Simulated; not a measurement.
Relaxation of C2H10OSi (14 atoms, charge 0, multiplicity 1), to a largest force component of 0.03 eV/Å in at most 50 steps.

The calculation used RKS PBE/def2-SVP.

```xyz
14
Properties=species:S:1:pos:R:3
Si -0.423 -0.131 -0.780
H -0.718 2.427 0.124
H -0.109 -1.440 -1.465
H -0.742 0.897 -1.828
C -1.888 -0.390 0.375
H -0.085 2.299 0.410
O 1.026 0.351 0.044
C 2.139 -0.488 0.270
H -1.646 -1.162 1.130
H -2.175 0.539 0.904
H -2.767 -0.741 -0.208
H 3.056 -0.047 -0.180
H 2.322 -0.604 1.362
H 2.011 -1.510 -0.158
```

**Question.** Where does it end, and by what steps?

**Answer.** It converged. The force dipped under the threshold on the way, but the program's further checks kept it going. After 31 steps the energy has fallen by 0.284 eV; H2 moved furthest, 2.53 Å.

| step | energy less start (eV) | largest force component (eV/Å) | accepted |
| --- | --- | --- | --- |
| 0 | 0.0000 | 2.337 | yes |
| 2 | -0.1819 | 0.537 | yes |
| 4 | -0.1910 | 0.619 | no |
| 6 | -0.2276 | 0.064 | yes |
| 8 | -0.2456 | 0.049 | yes |
| 10 | -0.2614 | 0.241 | yes |
| 12 | -0.2696 | 0.041 | yes |
| 14 | -0.2719 | 0.057 | yes |
| 16 | -0.2733 | 0.068 | yes |
| 18 | -0.2743 | 0.084 | yes |
| 20 | -0.2759 | 0.158 | yes |
| 22 | -0.2784 | 0.058 | yes |
| 24 | -0.2803 | 0.073 | yes |
| 26 | -0.2816 | 0.109 | yes |
| 28 | -0.2826 | 0.077 | yes |
| 30 | -0.2835 | 0.022 | yes |
| 31 | -0.2836 | 0.023 | yes |

```xyz
14
Properties=species:S:1:pos:R:3
Si -0.720 -0.272 -0.910
H 1.556 3.519 -0.069
H -0.158 -1.296 -1.872
H -1.443 0.802 -1.669
C -1.877 -1.125 0.309
H 1.228 2.824 -0.142
O 0.552 0.532 -0.141
C 1.585 -0.136 0.555
H -1.360 -1.925 0.877
H -2.295 -0.397 1.035
H -2.724 -1.593 -0.235
H 2.341 0.613 0.867
H 1.217 -0.649 1.474
H 2.099 -0.896 -0.079
```

Time of the run: 44 s on 2 threads of Intel(R) Xeon(R) Platinum 8488C (Sapphire Rapids), with other jobs on the host, peak memory 0.16 GiB.
